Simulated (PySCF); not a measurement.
## Computed properties of 2,2-difluorooxete (C₃H₂F₂O), SMILES FC1(F)C=CO1

2,2-difluorooxete (C₃H₂F₂O), SMILES C1=COC1(F)F. Geometry: B3LYP-D3(BJ)/def2-SVP. The values are those of a single conformer. All values are computed for the isolated molecule unless a solvent is named; none is compared with measurement here.

**Structure.** The optimised structure has Cs symmetry. All 18 harmonic modes at B3LYP-D3(BJ)/def2-SVP (PySCF) are real, so it is a minimum. With heavy atoms numbered as in [F:1][C:2]1([F:3])[CH:4]=[CH:5][O:6]1, the shortest bond between them is F1–C2 at 1.333 Å and the longest C2–C4 at 1.517 Å.

**Vibrations.** The strongest infrared lines (harmonic, unscaled, degenerate partners summed) lie at 1349 cm⁻¹ (337 km/mol, C 81 %, F 10 %, H 9 %), 1248 cm⁻¹ (307 km/mol, C 76 %, F 22 %), 1107 cm⁻¹ (106 km/mol, H 35 %, O 32 %, C 30 %). The softest mode is at 239 cm⁻¹ and the zero-point energy is 29.7 kcal/mol.

**Electronic structure.** M06-2X/def2-TZVP (PySCF) places the frontier levels at -8.86 and 0.23 eV, a gap of 9.09 eV, and gives a dipole moment of 2.85 D and a mean polarisability of 36.0 bohr³. PBE/def2-TZVP (PySCF) at the same geometry gives -6.10 and -1.70 eV, so its gap is 4.69 eV narrower. An orbital gap is neither the optical nor the fundamental gap.

**Excitations.** TDA-ωB97X/def2-SVPD (PySCF) has S1 at 6.34 eV (195 nm, f = 0.137, bright); the most intense of the 10 singlets computed lies at 6.34 eV (f = 0.14). T1 (TDA) is at 3.77 eV, 2.57 eV under S1. TDA-PBE/def2-SVPD (PySCF) puts S1 at 5.81 eV. No vertical singlet excitation falls in the visible range (under 3.1 eV).

**NMR.** GIAO shifts at PBE0/pcSseg-1 (PySCF) (non-relativistic, atoms alike by connectivity averaged): ¹³C from 116.4 to 173.9 ppm against TMS; ¹H from 6.1 to 7.7 ppm against TMS; ¹⁹F at -107.9 ppm against CFCl3.

**Solvation.** SMD-B3LYP/def2-SVP (PySCF) gives -1.6 kcal/mol in water, -3.5 kcal/mol in N,N-dimethylformamide, -3.7 kcal/mol in acetonitrile (1 M in both phases, gas-phase geometry); of these solvents acetonitrile holds the molecule best.
